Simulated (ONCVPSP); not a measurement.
**Building the ONCV potential for thallium (Tl) (PBEsol, fully relativistic).**

Input for ONCVPSP 4.0.1:

```
# ATOM AND REFERENCE CONFIGURATION
# atsym  z   nc   nv     iexc    psfile
  Tl 81.00   12    3  -116133      upf
#
#   n    l    f
    1    0    2.00
    2    0    2.00
    2    1    6.00
    3    0    2.00
    3    1    6.00
    3    2   10.00
    4    0    2.00
    4    1    6.00
    4    2   10.00
    4    3   14.00
    5    0    2.00
    5    1    6.00
    5    2   10.00
    6    0    2.00
    6    1    1.00
#
# PSEUDOPOTENTIAL AND OPTIMIZATION
# lmax
    3
#
#   l,   rc,      ep,       ncon, nbas, qcut
    0    1.90    0.00    4    7    3.00
    1    3.15    0.00    4    8    2.60
    2    2.05    0.00    4    9    7.80
    3    2.80    0.20    4    7    4.00
#
# LOCAL POTENTIAL
# lloc, lpopt,  rc(5),   dvloc0
    0    5    1.90    0.00
#
# VANDERBILT-KLEINMAN-BYLANDER PROJECTORs
# l, nproj, debl
    0    0    0.70
    1    2    0.90
    2    2    1.80
    3    2    4.00
#
# MODEL CORE CHARGE
# icmod, fcfact, rcfact
    2    0.55    1.05
#
# LOG DERIVATIVE ANALYSIS
# epsh1, epsh2, depsh
   -2.00    5.00    0.02
#
# OUTPUT GRID
# rlmax, drl
    6.00    0.01
#
# TEST CONFIGURATIONS
# ncnf
    4
# nvcnf
#   n    l    f
    3
    5    2   10.00
    6    0    2.00
    6    1    0.00
#
    3
    5    2   10.00
    6    0    1.00
    6    1    0.00
#
    3
    5    2   10.00
    6    0    0.00
    6    1    0.00
#
    3
    5    2   10.00
    6    0    2.00
    6    1    0.50
#
```

Command:

```bash
oncvpspr.x < Tl.dat > Tl.out
```

The program printed (shortened: citation, most of the input echo, consistency checks and plot data are left out):

```
ONCVPSP  (Optimized Norm-Conservinng Vanderbilt PSeudopotential)
relativistic version 4.0.1

#   n    l    f        energy (Ha)
    1    0    2.00    -3.1406299D+03
    2    0    2.00    -5.5871153D+02
    2    1    6.00    -4.6038452D+02    -5.3626774D+02
    3    0    2.00    -1.3333422D+02
    3    1    6.00    -1.0635886D+02    -1.2322759D+02
    3    2   10.00    -8.6101727D+01    -8.9704431D+01
    4    0    2.00    -2.9742723D+01
    4    1    6.00    -2.1288071D+01    -2.5392823D+01
    4    2   10.00    -1.3430423D+01    -1.4196078D+01
    4    3   14.00    -4.1031035D+00    -4.2721381D+00
    5    0    2.00    -4.8012134D+00
    5    1    6.00    -2.5943858D+00    -3.3404198D+00
    5    2   10.00    -5.3551911D-01    -6.1641339D-01
    6    0    2.00    -3.5173441D-01
    6    1    1.00    -7.6874827D-02    -1.1609986D-01

Reference configufation results
  iterations    24
  all-electron total energy (Ha)   -2.02833526D+04

Begin loop to  construct optimized pseudo wave functions
and semi-local pseudopoentials for all angular momenta

Calculating optimized projector #   1

 for l=   0

    Fraction of norm inside rc  0.268270
    Optimizing pswf for qcut=   2.99 a_B^-1,  ecut=   4.47 Ha
    Residual kinetic energy error=  4.60D-03 Ha

    Energy error per electron        Cutoff
         Ha          eV             Ha
         0.01000     0.27211        3.78
         0.00100     0.02721        8.83
         0.00010     0.00272       20.19
         0.00001     0.00027       26.76

   Wellstate for l =  1  n =  8 kap= -2
     eigenvalue =   0.8231
     asymptotic potential =   1.3231
     half-point radius =  7.2558

Calculating optimized projector #   1

 for l=   1

    Fraction of norm inside rc  0.360284
    Optimizing pswf for qcut=   2.60 a_B^-1,  ecut=   3.39 Ha
    Residual kinetic energy error=  2.36D-04 Ha

    Energy error per electron        Cutoff
         Ha          eV             Ha
         0.01000     0.27211        0.75
         0.00100     0.02721        1.95
         0.00010     0.00272        6.43
         0.00001     0.00027       18.90

Calculating optimized projector #   2

 for l=   1

    Fraction of norm inside rc  0.149411
    Optimizing pswf for qcut=   2.60 a_B^-1,  ecut=   3.39 Ha
    Residual kinetic energy error=  1.74D-03 Ha

    Energy error per electron        Cutoff
         Ha          eV             Ha
         0.01000     0.27211        1.93
         0.00100     0.02721        3.87
         0.00010     0.00272       10.66
         0.00001     0.00027       22.36

   Wellstate for l =  1  n =  8 kap=  1
     eigenvalue =   0.7839

Calculating optimized projector #   1

 for l=   1

    Fraction of norm inside rc  0.514629
    Optimizing pswf for qcut=   2.60 a_B^-1,  ecut=   3.39 Ha
    Residual kinetic energy error=  1.65D-04 Ha

    Energy error per electron        Cutoff
         Ha          eV             Ha
         0.01000     0.27211        1.13
         0.00100     0.02721        1.70
         0.00010     0.00272        5.28
         0.00001     0.00027       18.90

Calculating optimized projector #   2

 for l=   1

    Fraction of norm inside rc  0.145497
    Optimizing pswf for qcut=   2.60 a_B^-1,  ecut=   3.39 Ha
    Residual kinetic energy error=  1.09D-03 Ha

    Energy error per electron        Cutoff
         Ha          eV             Ha
         0.01000     0.27211        1.69
         0.00100     0.02721        3.47
         0.00010     0.00272       10.76
         0.00001     0.00027       23.96

   Wellstate for l =  2  n =  7 kap= -3
     eigenvalue =   1.2645
     asymptotic potential =   1.7645
     half-point radius =  4.8511

Calculating optimized projector #   1

 for l=   2

    Fraction of norm inside rc  0.871662
    Optimizing pswf for qcut=   7.81 a_B^-1,  ecut=  30.49 Ha
    Residual kinetic energy error=  2.41D-07 Ha

    Energy error per electron        Cutoff
         Ha          eV             Ha
         0.01000     0.27211       16.71
         0.00100     0.02721       20.89
         0.00010     0.00272       24.23
         0.00001     0.00027       26.75

Calculating optimized projector #   2

 for l=   2

    Fraction of norm inside rc  0.097305
    Optimizing pswf for qcut=   7.81 a_B^-1,  ecut=  30.49 Ha
    Residual kinetic energy error=  2.79D-07 Ha

    Energy error per electron        Cutoff
         Ha          eV             Ha
         0.01000     0.27211       14.97
         0.00100     0.02721       19.74
         0.00010     0.00272       23.60
         0.00001     0.00027       26.63

   Wellstate for l =  2  n =  7 kap=  2
     eigenvalue =   1.1836

Calculating optimized projector #   1

 for l=   2

    Fraction of norm inside rc  0.894258
    Optimizing pswf for qcut=   7.81 a_B^-1,  ecut=  30.49 Ha
    Residual kinetic energy error=  3.44D-07 Ha

    Energy error per electron        Cutoff
         Ha          eV             Ha
         0.01000     0.27211       17.27
         0.00100     0.02721       21.30
         0.00010     0.00272       24.70
         0.00001     0.00027       27.10

Calculating optimized projector #   2

 for l=   2

    Fraction of norm inside rc  0.101149
    Optimizing pswf for qcut=   7.81 a_B^-1,  ecut=  30.49 Ha
    Residual kinetic energy error=  4.48D-07 Ha

    Energy error per electron        Cutoff
         Ha          eV             Ha
         0.01000     0.27211       15.51
         0.00100     0.02721       20.27
         0.00010     0.00272       24.16
         0.00001     0.00027       27.08

   Wellstate for l =  3  n =  5 kap= -4
     eigenvalue =   0.2000
     asymptotic potential =   0.7000
     half-point radius = 12.0680

   Wellstate for l =  3  n =  9 kap= -4
     eigenvalue =   4.2000
     asymptotic potential =   4.7000
     half-point radius =  5.1753

Calculating optimized projector #   1

 for l=   3

    Fraction of norm inside rc  0.009991
    Optimizing pswf for qcut=   3.99 a_B^-1,  ecut=   7.97 Ha
    Residual kinetic energy error=  8.87D-06 Ha

    Energy error per electron        Cutoff
         Ha          eV             Ha
         0.01000     0.27211        0.71
         0.00100     0.02721        2.61
         0.00010     0.00272        5.51
         0.00001     0.00027        7.85

Calculating optimized projector #   2

 for l=   3

    Fraction of norm inside rc  0.168960
    Optimizing pswf for qcut=   3.99 a_B^-1,  ecut=   7.97 Ha
    Residual kinetic energy error=  2.67D-01 Ha

    Energy error per electron        Cutoff
         Ha          eV             Ha
         0.01000     0.27211       26.51
         0.00100     0.02721       33.11
         0.00010     0.00272       40.78
         0.00001     0.00027       56.40

   Wellstate for l =  3  n =  5 kap=  3
     eigenvalue =   0.2000

   Wellstate for l =  3  n =  9 kap=  3
     eigenvalue =   4.2000

Calculating optimized projector #   1

 for l=   3

    Fraction of norm inside rc  0.010047
    Optimizing pswf for qcut=   3.99 a_B^-1,  ecut=   7.97 Ha
    Residual kinetic energy error=  9.34D-06 Ha

    Energy error per electron        Cutoff
         Ha          eV             Ha
         0.01000     0.27211        0.72
         0.00100     0.02721        2.65
         0.00010     0.00272        5.55
         0.00001     0.00027        7.90

Calculating optimized projector #   2

 for l=   3

    Fraction of norm inside rc  0.169447
    Optimizing pswf for qcut=   3.99 a_B^-1,  ecut=   7.97 Ha
    Residual kinetic energy error=  2.79D-01 Ha

    Energy error per electron        Cutoff
         Ha          eV             Ha
         0.01000     0.27211       26.82
         0.00100     0.02721       33.19
         0.00010     0.00272       40.99
         0.00001     0.00027       56.83

Construct Vanderbilt / Kleinmman-Bylander projectors

B matrix Hermiticity error, ll=  1  kap= -2
   1   2   -3.0547D-05

  Orthonormal projector coefficients  2.5947E+00  6.9195E-01

B matrix Hermiticity error, ll=  1  kap=  1
   1   2   -3.6679D-05

  Orthonormal projector coefficients  2.6320E+01  9.2830E-01

B matrix Hermiticity error, ll=  2  kap= -3
   1   2   -2.0483D-04

  Orthonormal projector coefficients -9.0991E+00 -2.2860E+00

B matrix Hermiticity error, ll=  2  kap=  2
   1   2   -2.1926D-04

  Orthonormal projector coefficients -9.4600E+00 -2.4180E+00

B matrix Hermiticity error, ll=  3  kap= -4
   1   2    6.9662D-07

  Orthonormal projector coefficients -4.1804E+00 -9.2776E-01

B matrix Hermiticity error, ll=  3  kap=  3
   1   2    7.0870D-07

  Orthonormal projector coefficients -4.2333E+00 -9.4470E-01

 Orthonormal scalar projector coefficients, l =  1
  1.0260E+01  8.5235E-01  1.5745E-01  4.7019E-03

 Orthonormal spin-orbit projector coefficients, l =  1
 -1.6122E+01  2.5824E-01 -1.5179E-01  4.0978E-02

 Orthonormal scalar projector coefficients, l =  2
 -9.2430E+00 -2.3390E+00 -2.3946E-04 -7.3626E-06

 Orthonormal spin-orbit projector coefficients, l =  2
  1.6489E-01  3.8187E-02 -5.3858E-03 -4.9951E-04

 Orthonormal scalar projector coefficients, l =  3
 -4.2030E+00 -9.3502E-01 -2.5708E-05 -4.0500E-07

 Orthonormal spin-orbit projector coefficients, l =  3
  1.7441E-02  3.7398E-03 -1.1515E-03 -6.0529E-05

Model core correction analysis
  based on d2Exc/dn_idn_j

d2excae - all-electron derivatives

   -1.477637D-02   -7.077180D-03   -2.797262D-03
   -7.076878D-03   -1.844468D-02   -1.394791D-02
   -2.796958D-03   -1.394582D-02   -2.086580D-02

d2excps - pseudofunction derivatives with no core correction

   -2.796400D-02   -1.065201D-02   -4.146154D-03
   -1.065130D-02   -2.389271D-02   -1.765149D-02
   -4.145292D-03   -1.764711D-02   -2.634522D-02

rms 2nd derivative error    5.678695E-03

amplitude prefactor, scale prefactor
    7.2430    1.2816

d2excps - pseudofunction derivatives with core correction

   -1.909779D-02   -9.923988D-03   -3.905901D-03
   -9.923272D-03   -2.387453D-02   -1.765464D-02
   -3.905025D-03   -1.765021D-02   -2.634690D-02

rms 2nd derivative error    3.716720E-03

Pseudoatom total energy  -50.624527

Diagnostic tests using Vanderbilt-Kleinman-Bylander pseudopotentials
  relativistic with J = L +/- 1/2 projectors

   l  kap   rcore       rmatch      e in        delta e    norm test   slope test

   0  -1   1.9055408   1.9633971  -0.3517344  -0.0000013   1.0000007   0.9999843

   1  -2   3.1684482   3.2646491  -0.0768748  -0.0000003   1.0000155   1.0000291
   1   1   3.1684482   3.2646491  -0.1160999   0.0000001   1.0000258   1.0000255
   1  -2   3.1684482   3.2646491   0.8231252   0.0000011   1.0001244   1.0001244
   1   1   3.1684482   3.2646491   0.7844762   0.0000027   1.0001222   1.0001222

   2  -3   2.0596432   2.1221784  -0.5355191  -0.0000029   1.0001523   1.0001665
   2   2   2.0596432   2.1221784  -0.6164134  -0.0000007   1.0001713   1.0001715
   2  -3   2.0596432   2.1221784   1.2644809   0.0000214   1.0001867   1.0001867
   2   2   2.0596432   2.1221784   1.2495810   0.0000249   1.0001757   1.0001757

   3  -4   2.8111692   2.8965224   0.2000000   0.0000024   1.0000006   1.0000006
   3   3   2.8111692   2.8965224   0.1999859   0.0000037   1.0000013   1.0000013
   3  -4   2.8111692   2.8965224   4.2000000   0.0000030   0.9999824   0.9999824
   3   3   2.8111692   2.8965224   4.1948417   0.0000034   0.9999808   0.9999808

Diagnostic tests using Vanderbilt-Kleinman-Bylander pseudopotentials
  relativistic with scalar and spin-orbit non-local projectors

   l  kap   rcore       rmatch      e in        delta e    norm test   slope test

   0  -1   1.9055408   1.9633971  -0.3517344  -0.0000013   1.0000007   0.9999843

   1  -2   3.1684482   3.2646491  -0.0768748  -0.0003558   0.9990486   0.9763547
   1   1   3.1684482   3.2646491  -0.1160999  -0.0004877   0.9996592   0.9925361
   1  -2   3.1684482   3.2646491   0.8231252  -0.0003972   0.9995872   0.9995872
   1   1   3.1684482   3.2646491   0.7844762  -0.0001616   0.9996987   0.9996987

   2  -3   2.0596432   2.1221784  -0.5355191   0.0000124   1.0001598   1.0001901
   2   2   2.0596432   2.1221784  -0.6164134   0.0000132   1.0001802   1.0001928
   2  -3   2.0596432   2.1221784   1.2644809   0.0000368   1.0001746   1.0001746
   2   2   2.0596432   2.1221784   1.2495810   0.0000448   1.0001635   1.0001635

   3  -4   2.8111692   2.8965224   0.2000000   0.0000025   1.0000007   1.0000007
   3   3   2.8111692   2.8965224   0.1999859   0.0000038   1.0000014   1.0000014
   3  -4   2.8111692   2.8965224   4.2000000   0.0000030   0.9999824   0.9999824
   3   3   2.8111692   2.8965224   4.1948417   0.0000034   0.9999807   0.9999807

Ghost test for J = L + 1/2

 Testing for bound ghosts
   n   l    E NL Schr. Eq   E Basis Diag.   E Cutoff

   2   1       -0.076875       -0.073838     30.06

   3   2       -0.535522       -0.535317    104.79

 Testing for highly-localized positive-energy ghosts
       l    <radius>/rc     E Basis Diag.   E Cutoff

Ghost test for J = L - 1/2

 Testing for bound ghosts
   n   l    E NL Schr. Eq   E Basis Diag.   E Cutoff

   2   1       -0.116100       -0.114731     30.06

   3   2       -0.616414       -0.616211    104.79

 Testing for highly-localized positive-energy ghosts
       l    <radius>/rc     E Basis Diag.   E Cutoff

       1        0.430798       35.459625     30.06  WARNING - GHOST(+)

Test configuration 0

   n   l kap    f        eae           eps        diff
   1   0  -1  2.0000-3140.62992916
   2   0  -1  2.0000 -558.71153198
   2   1  -2  4.0000 -460.38451711
   2   1   1  2.0000 -536.26773712
   3   0  -1  2.0000 -133.33422121
   3   1  -2  4.0000 -106.35885720
   3   1   1  2.0000 -123.22759431
   3   2  -3  6.0000  -86.10172695
   3   2   2  4.0000  -89.70443133
   4   0  -1  2.0000  -29.74272291
   4   1  -2  4.0000  -21.28807073
   4   1   1  2.0000  -25.39282258
   4   2  -3  6.0000  -13.43042289
   4   2   2  4.0000  -14.19607786
   4   3  -4  8.0000   -4.10310349
   4   3   3  6.0000   -4.27213806
   5   0  -1  2.0000   -4.80121339
   5   1  -2  4.0000   -2.59438578
   5   1   1  2.0000   -3.34041984
   5   2  -3  6.0000   -0.53551911   -0.53552197   -2.86E-06
   5   2   2  4.0000   -0.61641339   -0.61641410   -7.17E-07
   6   0  -1  2.0000   -0.35173441   -0.35173570   -1.30E-06
   6   1  -2  0.6667   -0.07687483   -0.07687510   -2.73E-07
   6   1   1  0.3333   -0.11609986   -0.11609974    1.17E-07

    Total energies and differences
      AE_ref= -2.02833526E+04  AE_tst= -2.02833526E+04  dif=  0.00E+00
      PS_ref= -5.06245270E+01  PS_tst= -5.06245270E+01  dif=  1.11E-11
      PSP excitation error= -1.11E-11

Test configuration 1

   n   l kap    f        eae           eps        diff
   1   0  -1  2.0000-3140.90135231
   2   0  -1  2.0000 -558.98186211
   2   1  -2  4.0000 -460.65490179
   2   1   1  2.0000 -536.53824774
   3   0  -1  2.0000 -133.60443122
   3   1  -2  4.0000 -106.62907517
   3   1   1  2.0000 -123.49782155
   3   2  -3  6.0000  -86.37188109
   3   2   2  4.0000  -89.97458571
   4   0  -1  2.0000  -30.01293363
   4   1  -2  4.0000  -21.55828106
   4   1   1  2.0000  -25.66303515
   4   2  -3  6.0000  -13.70060962
   4   2   2  4.0000  -14.46626688
   4   3  -4  8.0000   -4.37328412
   4   3   3  6.0000   -4.54231848
   5   0  -1  2.0000   -5.07155595
   5   1  -2  4.0000   -2.86523509
   5   1   1  2.0000   -3.61097202
   5   2  -3  6.0000   -0.80521381   -0.80526670   -5.29E-05
   5   2   2  4.0000   -0.88653958   -0.88654371   -4.13E-06
   6   0  -1  2.0000   -0.60190879   -0.60237743   -4.69E-04
   6   1  -2  0.0000   -0.28607095   -0.28607095    0.00E+00
   6   1   1  0.0000   -0.34095470   -0.34095470    0.00E+00

    Total energies and differences
      AE_ref= -2.02833526E+04  AE_tst= -2.02831595E+04  dif=  1.93E-01
      PS_ref= -5.06245270E+01  PS_tst= -5.04312900E+01  dif=  1.93E-01
      PSP excitation error= -1.02E-04

Test configuration 2

   n   l kap    f        eae           eps        diff
   1   0  -1  2.0000-3141.29542989
   2   0  -1  2.0000 -559.37184101
   2   1  -2  4.0000 -461.04488478
   2   1   1  2.0000 -536.92858162
   3   0  -1  2.0000 -133.99451239
   3   1  -2  4.0000 -107.01915909
   3   1   1  2.0000 -123.88790945
   3   2  -3  6.0000  -86.76173030
   3   2   2  4.0000  -90.36441855
   4   0  -1  2.0000  -30.40312434
   4   1  -2  4.0000  -21.94840017
   4   1   1  2.0000  -26.05320703
   4   2  -3  6.0000  -14.09059386
   4   2   2  4.0000  -14.85627539
   4   3  -4  8.0000   -4.76320748
   4   3   3  6.0000   -4.93225065
   5   0  -1  2.0000   -5.46127594
   5   1  -2  4.0000   -3.25507098
   5   1   1  2.0000   -4.00082848
   5   2  -3  6.0000   -1.18661183   -1.18527798    1.33E-03
   5   2   2  4.0000   -1.26963163   -1.26810633    1.53E-03
   6   0  -1  1.0000   -0.93412897   -0.93489011   -7.61E-04
   6   1  -2  0.0000   -0.56760367   -0.56760367    0.00E+00
   6   1   1  0.0000   -0.64113206   -0.64113206    0.00E+00

    Total energies and differences
      AE_ref= -2.02833526E+04  AE_tst= -2.02823933E+04  dif=  9.59E-01
      PS_ref= -5.06245270E+01  PS_tst= -4.96644847E+01  dif=  9.60E-01
      PSP excitation error= -7.21E-04

Test configuration 3

psatom_r: WARNING lschvkbb convergence error n,l,kap,iter=   2   1  -2

ea(ii),et,emin,emax -8.422841E-02 -9.265125E-02 -9.265125E-02 -9.265125E-02
run_config_r: WARNING for fully non-local PS atom,
 WARNING no output for configuration 4

Test configuration 4

   n   l kap    f        eae           eps        diff
   1   0  -1  2.0000-3140.75702359
   2   0  -1  2.0000 -558.83822467
   2   1  -2  4.0000 -460.51123093
   2   1   1  2.0000 -536.39449763
   3   0  -1  2.0000 -133.46087552
   3   1  -2  4.0000 -106.48551491
   3   1   1  2.0000 -123.35425469
   3   2  -3  6.0000  -86.22835962
   3   2   2  4.0000  -89.83106384
   4   0  -1  2.0000  -29.86938557
   4   1  -2  4.0000  -21.41473524
   4   1   1  2.0000  -25.51948615
   4   2  -3  6.0000  -13.55707987
   4   2   2  4.0000  -14.32273505
   4   3  -4  8.0000   -4.22976109
   4   3   3  6.0000   -4.39879514
   5   0  -1  2.0000   -4.92797071
   5   1  -2  4.0000   -2.72137263
   5   1   1  2.0000   -3.46727052
   5   2  -3  6.0000   -0.66216340   -0.66215271    1.07E-05
   5   2   2  4.0000   -0.74321812   -0.74318746    3.07E-05
   6   0  -1  2.0000   -0.47032644   -0.47048055   -1.54E-04
   6   1  -2  0.3333   -0.17547663   -0.17554751   -7.09E-05
   6   1   1  0.1667   -0.22243504   -0.22252632   -9.13E-05

    Total energies and differences
      AE_ref= -2.02833526E+04  AE_tst= -2.02832829E+04  dif=  6.97E-02
      PS_ref= -5.06245270E+01  PS_tst= -5.05548572E+01  dif=  6.97E-02
      PSP excitation error= -1.47E-05
```

The run took about 9.9 s on one core of a shared server CPU.
